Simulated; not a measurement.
Results of a calculation; reference values are marked as such.
Task: These are the eigenvalues of the occupied orbitals of an atom or ion with whole-number occupations (Ry). Code: a radial shooting solver on a logarithmic mesh with Libxc functionals. Model: scalar-relativistic Kohn-Sham, PBEsol, spin-polarised, spherical densities, finite nucleus; Fermi nuclear charge, rms radius of each element as measured or else 0.836 A^(1/3) + 0.57 fm.

| orbital | eigenvalue |
|---|---|
| 1s down | -12795.26 |
| 1s up | -12795.26 |
| 2s up | -2559.539 |
| 2s down | -2559.530 |
| 2p up | -1972.902 |
| 2p down | -1972.892 |
| 3s up | -679.5309 |
| 3s down | -679.5105 |
| 3p up | -522.0937 |
| 3p down | -522.0715 |
| 3d up | -418.7650 |
| 3d down | -418.7436 |
| 4s up | -190.5561 |
| 4s down | -190.5372 |
| 4p up | -139.5144 |
| 4p down | -139.4978 |
| 4d up | -100.1638 |
| 4d down | -100.1447 |
| 4f up | -62.50566 |
| 4f down | -62.48133 |
| 5s up | -48.22614 |
| 5s down | -48.16332 |
| 5p up | -31.40280 |
| 5p down | -31.33226 |
| 5d up | -17.31940 |
| 5d down | -17.24489 |
| 6s up | -8.79085 |
| 6s down | -8.67665 |
| 6p up | -4.46797 |
| 5f up | -4.36769 |
| 6p down | -4.30897 |
| 5f down | -4.27790 |
| 7s up | -1.24147 |
| 6d up | -1.19996 |
| 7s down | -1.10876 |
| 6d down | -1.02358 |

Which element is it, and in what charge state? The configuration may be excited. Open shells, if any, are filled with parallel spins first.

Result: Z = 108, hassium, charge +1: Hs+ in [Rn] 5f13 6d6 7s2. The list shows which subshells hold electrons but not how many an open one holds; the 1s level, -6397.6 hartree, gives Z - s = 113.1 by -(Z - s)^2/2, which with screening and relativity narrows Z to a few neighbours, and the depths of the outer levels then fix element, charge and occupations together.

Run time: the calculation behind this took 0.46 s (wall time) on one thread (processor not recorded).
